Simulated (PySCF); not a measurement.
**Calculated properties of `CC[C@@H](C)CS[SiH3]`**

Species: C5H14SSi.
SMILES with atom numbers: `[CH3:1][CH2:2][C@@H:3]([CH3:4])[CH2:5][S:6][SiH3:7]` (hydrogens: H8, H9, H10 on C1; H11, H12 on C2; H13 on C3; H14, H15, H16 on C4; H17, H18 on C5; H19, H20, H21 on Si7)

Cartesian coordinates in Å at the PBE0-D3(BJ)/def2-SVP level; atoms count from 1:
```
atom  x, y, z in Å
C1    -2.4246    0.4112   -0.2219
C2    -1.3466    0.2039    0.8330
C3    -0.1063   -0.5827    0.3822
C4    -0.4267   -2.0146   -0.0246
C5     0.6436    0.1725   -0.7133
S6     2.2583   -0.5403   -1.2078
Si7    3.4009   -0.2165    0.5721
H8    -3.2768    0.9666    0.1979
H9    -2.0563    0.9887   -1.0841
H10   -2.8154   -0.5440   -0.6043
H11   -1.7840   -0.3219    1.6990
H12   -1.0181    1.1864    1.2149
H13    0.5607   -0.6285    1.2633
H14    0.4940   -2.5631   -0.2724
H15   -0.9395   -2.5511    0.7884
H16   -1.0765   -2.0461   -0.9138
H17    0.8033    1.2234   -0.4225
H18    0.0635    0.1815   -1.6494
H19    4.8242   -0.4314    0.1827
H20    3.0617   -1.1525    1.6881
H21    3.1965    1.1831    1.0599
```

PBE0-D3(BJ)/def2-SVP geometry optimisation, gas phase (PySCF):

- Point group: C1
- Rotational constants A, B, C: 3.181, 0.817, 0.794 GHz

B3LYP/def2-SVPD ground state, ΔSCF and vertical TDDFT (core frozen in the response) (PySCF):

* Dipole moment: 1.75 D
* HOMO energy: -6.65 eV
* LUMO energy: -0.10 eV
* HOMO–LUMO gap: 6.55 eV
* Lowest singlet excitation: 5.44 eV (228 nm, f = 0.008)
* Strongest line among the 10 lowest singlet transitions: S10 at 7.45 eV (166 nm, f = 0.061)
* Lowest triplet excitation (Tamm–Dancoff): 5.13 eV
* Static isotropic polarisability: 112.3 au
* Vertical ionisation energy: 8.81 eV
* Electronic spatial extent ⟨r²⟩ about the centre of nuclear charge: 1627 bohr²

PBE0/pcSseg-1 ground state and GIAO shieldings, non-relativistic (PySCF):

- Lowest Hirshfeld atomic charge: -0.12 e on C4
- Highest Hirshfeld atomic charge: +0.28 e on Si7
- 13C chemical shifts (computed TMS as zero) by class: 40.8 (C5), 34.9 (C3), 31.3 (C2), 15.7 (C4), 7.6 (C1) ppm
- 1H chemical shifts (computed TMS as zero) by class: 4.53 (H19/H20/H21), 2.36 (H18), 2.21 (H17), 1.46 (H11), 1.41 (H13), 1.30 (H12), 1.09 (H14/H15/H16), 0.81 (H8/H9/H10) ppm
- Isotropic shieldings of nuclei other than C and H, by class: 402 (Si7), 686 (S6) ppm
- Mayer bond orders between heavy atoms: C1–C2 1.04, C2–C3 1.04, C3–C4 1.02, C3–C5 0.96, C5–S6 1.01, S6–Si7 0.97

Monoisotopic mass from the formula: 134.0585 u.

With B = h/(8π²I), that is 505.379 GHz u Å² over I, the principal moments of inertia are 158.9, 618.7 and 636.5 u Å² (most abundant isotopes). A dipole of 1.75 D is allowed in C1, and pure rotational transitions are dipole-allowed. The 10 singlets span 5.44 to 7.45 eV, and their oscillator strengths add up to 0.19. The rotational constants make it an asymmetric top with κ = (2B − A − C)/(A − C) = -0.98, nearer the prolate limit (−1).

 NMR classes are plain means over equivalent atoms (diastereotopic ones count apart unless rotation or inversion swaps them), as if these changed places fast; in this geometry the members of some classes differ.

For the TDDFT job (B3LYP/def2-SVPD), on Intel Xeon at 2.50 GHz, one thread (shared host), this took 5.3 min of wall time and 1.1 GiB of memory at its peak.

One conformer stands for the species.
